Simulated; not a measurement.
**Nudged elastic band run: C2H3Se**

input.yaml

```yaml
crystal:
  periodic: [false, false, false]
  atoms:
    - { symbol: C, position_ang: [-0.291606, 0.119303, -0.687205] }
    - { symbol: C, position_ang: [0.060875, -0.114839, 0.60126] }
    - { symbol: Se, position_ang: [1.831816, -0.133905, 1.186507] }
    - { symbol: H, position_ang: [-1.344008, 0.121987, -0.992391] }
    - { symbol: H, position_ang: [0.463217, 0.311371, -1.455222] }
    - { symbol: H, position_ang: [-0.720284, -0.303907, 1.34706] }
magnetization:
  spin_polarized: true
  initial_magnetization: 1
basis:
  gaussian: { orbitals: def2-SVP }
hamiltonian:
  xc: b3lyp
  dispersion: d4
neb:
  order_check: false
  images: 5
  f_tol: 0.05
  max_iterations: 60
  initial_path: idpp
  final_atoms:
    - { symbol: C, position_ang: [-0.29163057, 0.11924232, -0.68721284] }
    - { symbol: C, position_ang: [0.06085126, -0.11484689, 0.60127355] }
    - { symbol: Se, position_ang: [1.83187486, -0.13444071, 1.18642321] }
    - { symbol: H, position_ang: [0.46333514, 0.31054918, -1.45528637] }
    - { symbol: H, position_ang: [-1.34404662, 0.12275457, -0.99234321] }
    - { symbol: H, position_ang: [-0.72037407, -0.30324848, 1.34715466] }
```

Run as:

```bash
$ dft run input.yaml --threads 2 --pin off --max-ram 3072MiB --backend cpu --events-out ev --progress --plain --runs-dir out
```

Output, in part (warnings, iteration lines, the closing report on the highest movable image, with atoms numbered from 0):

```
NEB end point (image 0): max|allowed force component| = 2.909e-3 eV/Å (the criterion of neb.relax_end_points is 1.000e-2)
NEB end point (image 6): max|allowed force component| = 3.259e-3 eV/Å (the criterion of neb.relax_end_points is 1.000e-2)
NEB iter   1: max|band force component| = 3.563e0 eV/Å  barrier→ = 1.5788 eV  barrier← = 1.5788 eV  Δτ_max = 0.1911 Å  (633 SCF iters)
NEB iter   2: max|band force component| = 1.831e0 eV/Å  barrier→ = 1.3960 eV  barrier← = 1.3960 eV  Δτ_max = 0.1459 Å  (211 SCF iters)
NEB iter   3: max|band force component| = 1.217e0 eV/Å  barrier→ = 1.3337 eV  barrier← = 1.3337 eV  Δτ_max = 0.0501 Å  (204 SCF iters)
NEB iter   4: max|band force component| = 2.845e-1 eV/Å  barrier→ = 1.2846 eV  barrier← = 1.2846 eV  CI = image 3  Δτ_max = 0.0105 Å  (220 SCF iters)
NEB iter   5: max|band force component| = 1.772e-1 eV/Å  barrier→ = 1.2819 eV  barrier← = 1.2819 eV  CI = image 3  Δτ_max = 0.0165 Å  (174 SCF iters)
NEB iter   6: max|band force component| = 3.680e-2 eV/Å  barrier→ = 1.2798 eV  barrier← = 1.2798 eV  CI = image 3  Δτ_max = 0.0000 Å  (461 SCF iters)
Total energy: -67461.37415361 eV, -2479.1597731835 hartree
Atom 0 at    -0.241988     0.279035    -0.706255 Å, force     0.000724     0.004116    -0.003001 eV/Å
Atom 1 at     0.097784    -0.101546     0.656249 Å, force    -0.004246    -0.009541    -0.020246 eV/Å
Atom 2 at     1.194692    -1.434897     1.059114 Å, force     0.002151     0.001487     0.006513 eV/Å
Atom 3 at    -1.073666    -0.202878    -1.230977 Å, force    -0.003937    -0.003503    -0.003505 eV/Å
Atom 4 at     0.379161     0.989378    -1.262210 Å, force     0.002578     0.001662     0.002095 eV/Å
Atom 5 at    -0.355972     0.470918     1.484087 Å, force     0.002729     0.005779     0.018144 eV/Å
Dipole moment:    -0.211131     0.254479    -0.128405 e Å
```

It converged. A vibrational analysis at the climbing image gives one clearly imaginary mode, 696i cm⁻¹: a first-order saddle point.

Final band (atoms are numbered from 1 in the order of the input):

```tsv
image	path coordinate (Å)	energy (eV)	dihedral H5–C1–C2–Se3 (°)
0	0.00	0.00	0
1	0.56	0.27	-32
2	1.11	0.94	-60
3	1.67	1.28	-87
4	2.22	0.94	-115
5	2.77	0.27	-144
6	3.33	0.00	-180
```

Run time: 78 s on 2 threads of Arm Neoverse V2, with other jobs on the host, peak memory 0.21 GiB.
